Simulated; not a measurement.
Ni3+, configuration [Ar] 3d7.

All-electron calculation, scalar-relativistic Kohn-Sham, BLYP, spin-polarised, spherical densities, finite nucleus; open shells are filled with parallel spins first; Fermi nuclear charge, rms radius 3.7757 fm. Program: a radial shooting solver on a logarithmic mesh with Libxc functionals.

Energy parts (hartree):
part                       energy
total                 -1518.60884
kinetic                1539.84762
electron-nucleus      -3608.32129
Hartree                 612.48345
exchange-correlation    -62.61862

Orbitals (lengths in bohr, moments of r in powers of bohr; <r^-3> diverges for s and p1/2):
| orbital | occ. | eigenvalue (hartree) | <r^4> | <r^-3> | <r> |
|---|---|---|---|---|---|
| 1s up | 1 | -303.3558 | 0.00003982 | - | 0.05409 |
| 1s down | 1 | -303.3558 | 0.00003982 | - | 0.05409 |
| 2s up | 1 | -37.59403 | 0.008751 | - | 0.2451 |
| 2s down | 1 | -37.52788 | 0.008706 | - | 0.2448 |
| 2p up | 3 | -32.55436 | 0.006577 | 623.9 | 0.2154 |
| 2p down | 3 | -32.50428 | 0.006533 | 625.4 | 0.2151 |
| 3s up | 1 | -5.58194 | 0.6241 | - | 0.7345 |
| 3s down | 1 | -5.44655 | 0.6352 | - | 0.7369 |
| 3p up | 3 | -4.11859 | 0.8322 | 81.65 | 0.7676 |
| 3p down | 3 | -3.98645 | 0.8573 | 80.59 | 0.7718 |
| 3d up | 5 | -1.78085 | 2.311 | 7.939 | 0.8891 |
| 3d down | 2 | -1.65722 | 2.665 | 7.692 | 0.9121 |

The highest occupied level is 3d down at -45.095 eV. Summed over all electrons, <r^2> = 13.05 bohr^2, which gives a Langevin (diamagnetic) susceptibility term of -10.3 x 10^-6 cm^3/mol. Spin moment in Bohr magnetons: 3. For comparison, the ionisation energy in NIST's Atomic Spectra Database is 54.9 eV (semi-empirical). In exact Kohn-Sham theory the highest level is minus the ionisation energy, but local and semilocal functionals leave it too shallow, through self-interaction and a potential that decays too fast; potentials with the right tail come closer. The spin density at the nucleus is -0.864 e/bohr^3 (1s -0.041, 2s -2.040, 3s 1.217).

Cost: the run behind this took 0.21 s of wall time on one thread (processor not recorded).
